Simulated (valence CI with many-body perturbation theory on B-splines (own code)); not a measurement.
Forbidden lines of Og XLV

Calculated by relativistic CI+MBPT: six valence electrons over a frozen Dirac-Fock core [Xe] 4f14, a basis of 7 s, 7 p, 8 d, 6 f, 4 g, 1 h functions for each j, with the one-electron correlation potential Σ1 (screened to all orders), the two-electron term Σ2, the three-electron term Σ3, Breit, model QED; selected single and double excitations, second order for the rest, scaled by the run's own slope (own B-spline code, finite nucleus).

No measured spectrum was set against this ion. As an estimate, large intervals hold to a few tenths of a per cent, small ones and those within an open d or f shell to about a per cent. Among the levels kept, up to 530 cm⁻¹ of a level comes from second order outside the variational space, and about a tenth of that is noise between levels of different J, which matters for small intervals. The list stops below the first excitations out of the core. Only levels of the ground parity were solved; by the run's estimate the other parity begins above the list, which can be wrong where configurations are misplaced. The start configuration was taken from a lighter ion of the sequence.

Lines 51 to 93 of 93 in falling wavelength, among levels below 1189000 cm⁻¹, chosen from the decays that carry over 1 % of a level's rate. Wavelengths and rates use the calculated energies. Electric multipoles are in the length gauge with retardation, E1 and E2 with the static RPA response of the core. M1 uses the relativistic operator with retardation. Weak lines are less certain than strong ones. Lines between different terms over intervals too small for the method are left out, as are lines whose strength nearly cancels. The highest levels of a list are the least certain. Branching is blank where the lifetime is uncertain.

Levels are named by their leading jj configuration (3d3/2^4 stands for four electrons in 3d with j = 3/2), which in mixed levels can hold well under half, so a name can repeat and another be missing. Letters in brackets count levels of one name in rising energy.

```
λ vac (Å)                      Upper                      Lower  Type   A (s⁻¹)  Branch %
    225.6      (5d3/2^2 5d5/2^4) J=6      (5d3/2^3 5d5/2^3) J=6    M1  6.33e+05      69.2
    224.6  (5d3/2^2 5d5/2^4) J=4 [a]  (5d3/2^3 5d5/2^3) J=4 [a]    M1  2.10e+06      79.0
    224.1      (5d3/2^2 5d5/2^4) J=6      (5d3/2^3 5d5/2^3) J=5    M1  2.74e+05      29.9
    224.1  (5d3/2^2 5d5/2^4) J=4 [c]  (5d3/2^3 5d5/2^3) J=3 [c]    M1  6.20e+05      45.1
    224.0  (5d3/2^2 5d5/2^4) J=2 [b]  (5d3/2^3 5d5/2^3) J=2 [a]    M1  7.19e+05      49.6
    223.5  (5d3/2^2 5d5/2^4) J=4 [c]  (5d3/2^3 5d5/2^3) J=4 [b]    M1  4.65e+05      33.8
    222.4  (5d3/2^2 5d5/2^4) J=3 [a]  (5d3/2^3 5d5/2^3) J=4 [a]    M1  8.72e+05      34.0
    221.3  (5d3/2^2 5d5/2^4) J=3 [a]  (5d3/2^3 5d5/2^3) J=3 [a]    M1  1.03e+06      40.1
    217.8      (5d3/2^2 5d5/2^4) J=5  (5d3/2^3 5d5/2^3) J=4 [a]    M1  9.11e+04       5.7
    217.4      (5d3/2^3 5d5/2^3) J=0      (5d3/2^4 5d5/2^2) J=2    E2  2.46e+04          
    216.3  (5d3/2^3 5d5/2^3) J=3 [b]      (5d3/2^4 5d5/2^2) J=4    M1  4.14e+05      72.8
    216.3  (5d3/2^3 5d5/2^3) J=3 [b]      (5d3/2^4 5d5/2^2) J=4    E2  8.54e+03       1.5
    216.3  (5d3/2^2 5d5/2^4) J=4 [b]      (5d3/2^3 5d5/2^3) J=5    M1  8.56e+05      66.9
    215.5      (5d3/2^2 5d5/2^4) J=1  (5d3/2^3 5d5/2^3) J=1 [a]    M1  7.80e+05      35.5
    210.7  (5d3/2^2 5d5/2^4) J=2 [c]  (5d3/2^3 5d5/2^3) J=3 [b]    M1  7.93e+04       3.5
    210.2  (5d3/2^2 5d5/2^4) J=3 [b]  (5d3/2^3 5d5/2^3) J=4 [a]    M1  1.23e+05       6.9
    209.7  (5d3/2^3 5d5/2^3) J=1 [b]      (5d3/2^4 5d5/2^2) J=2    M1  4.20e+04       5.6
    209.3  (5d3/2^2 5d5/2^4) J=2 [b]  (5d3/2^3 5d5/2^3) J=1 [a]    M1  3.35e+04       2.3
    208.5  (5d3/2^2 5d5/2^4) J=2 [c]  (5d3/2^3 5d5/2^3) J=2 [a]    M1  9.27e+04       4.1
    207.5  (5d3/2^3 5d5/2^3) J=4 [b]      (5d3/2^4 5d5/2^2) J=2    E2  1.19e+03       3.8
    207.0  (5d3/2^3 5d5/2^3) J=3 [c]      (5d3/2^4 5d5/2^2) J=2    M1  1.87e+05      53.3
    207.0  (5d3/2^3 5d5/2^3) J=3 [c]      (5d3/2^4 5d5/2^2) J=2    E2  3.83e+03       1.1
    206.9  (5d3/2^3 5d5/2^3) J=2 [b]      (5d3/2^4 5d5/2^2) J=2    M1  1.12e+05      88.2
    204.9  (5d3/2^2 5d5/2^4) J=2 [d]  (5d3/2^3 5d5/2^3) J=2 [b]    M1  6.74e+04       5.8
    204.8  (5d3/2^2 5d5/2^4) J=4 [c]  (5d3/2^3 5d5/2^3) J=3 [b]    M1  2.04e+04       1.5
    204.7  (5d3/2^2 5d5/2^4) J=2 [d]  (5d3/2^3 5d5/2^3) J=3 [c]    M1  3.22e+05      27.6
    204.3  (5d3/2^2 5d5/2^4) J=4 [b]  (5d3/2^3 5d5/2^3) J=3 [a]    M1  1.09e+05       8.5
    203.5  (5d3/2^2 5d5/2^4) J=2 [b]  (5d3/2^3 5d5/2^3) J=3 [a]    M1  1.76e+05      12.2
    202.2  (5d3/2^2 5d5/2^4) J=2 [d]  (5d3/2^3 5d5/2^3) J=1 [b]    M1  3.51e+05      30.1
    198.8  (5d3/2^3 5d5/2^3) J=4 [b]      (5d3/2^4 5d5/2^2) J=4    M1  2.35e+04      75.1
    198.8  (5d3/2^3 5d5/2^3) J=4 [b]      (5d3/2^4 5d5/2^2) J=4    E2  5.54e+03      17.7
    198.3  (5d3/2^3 5d5/2^3) J=3 [c]      (5d3/2^4 5d5/2^2) J=4    M1  1.60e+05      45.5
    198.2  (5d3/2^3 5d5/2^3) J=2 [b]      (5d3/2^4 5d5/2^2) J=4    E2  1.06e+04       8.4
    190.6  (5d3/2^2 5d5/2^4) J=2 [c]  (5d3/2^3 5d5/2^3) J=3 [a]    M1  1.69e+05       7.4
    188.5  (5d3/2^2 5d5/2^4) J=2 [d]  (5d3/2^3 5d5/2^3) J=3 [b]    M1  2.37e+05      20.3
    186.7  (5d3/2^2 5d5/2^4) J=2 [d]  (5d3/2^3 5d5/2^3) J=2 [a]    M1  8.07e+04       6.9
    186.5  (5d3/2^2 5d5/2^4) J=4 [c]  (5d3/2^3 5d5/2^3) J=4 [a]    M1  1.46e+05      10.6
    185.8  (5d3/2^2 5d5/2^4) J=0 [b]  (5d3/2^3 5d5/2^3) J=2 [b]    E2  2.55e+04       1.7
    185.8  (5d3/2^2 5d5/2^4) J=4 [c]  (5d3/2^3 5d5/2^3) J=3 [a]    M1  9.62e+04       7.0
    183.6  (5d3/2^2 5d5/2^4) J=0 [b]  (5d3/2^3 5d5/2^3) J=1 [b]    M1  1.42e+06      94.8
    176.4  (5d3/2^2 5d5/2^4) J=2 [d]  (5d3/2^3 5d5/2^3) J=1 [a]    M1  5.91e+04       5.1
    172.3  (5d3/2^2 5d5/2^4) J=2 [d]  (5d3/2^3 5d5/2^3) J=3 [a]    M1  1.29e+04       1.1
    162.1  (5d3/2^2 5d5/2^4) J=0 [b]  (5d3/2^3 5d5/2^3) J=1 [a]    M1  2.97e+04       2.0
```

Run time: the run behind this took 42 min of wall time on one thread of Intel Xeon at 2.3 GHz. The host was shared, so the time is rough.
